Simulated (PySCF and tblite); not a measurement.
Results of a calculation; reference values are marked as such.
System: C₅H₇ClO₄, numbered as in [CH3:1][O:2][C:3](=[O:4])/[C:5]([Cl:6])=[C:7](\[OH:8])[O:9][CH3:10].

For the rotation about the C3–C5 bond (torsion O2–C3–C5–Cl6 from 0° to 180°, rising): electronic barrier 25.26 kcal/mol, zero-point change -0.31 kcal/mol, thermal and entropy terms at 200 K a further -0.16 kcal/mol (symmetry numbers apart). The minimum is Cs, the saddle C1. The path came from a restrained scan, a climbing-image band and a saddle search at GFN2-xTB; energies are PBE0/pcSseg-1 + D3(BJ)//GFN2-xTB, thermal terms GFN2-xTB. Rates follow Eyring's equation with the number of equivalent paths and no tunnelling. Programs: tblite and PySCF.

(1) How many equivalent paths lead out of the minimum?

(2) Work out the rate at 200 K.

Results:

(1) 2: the symmetry number of the minimum is 1, that of the saddle displaced along its mode 1, and the displaced saddle is chiral while the minimum is not, which doubles the count.

(2) ΔG‡ = 24.79 kcal/mol; k_B T/h = 4.2×10¹² s⁻¹; exp(−ΔG‡/RT) = 8.2×10⁻²⁸; times 2 gives k = 6.8×10⁻¹⁵ s⁻¹. Wigner's tunnelling factor for the 82i cm⁻¹ mode would be 1.01.

Timing: the run behind this (17 atoms in its input) needed 2.2 min of wall time on one thread of Arm Neoverse V2, with a peak memory of 1.1 GiB. The host was shared with other jobs, which can slow a run.
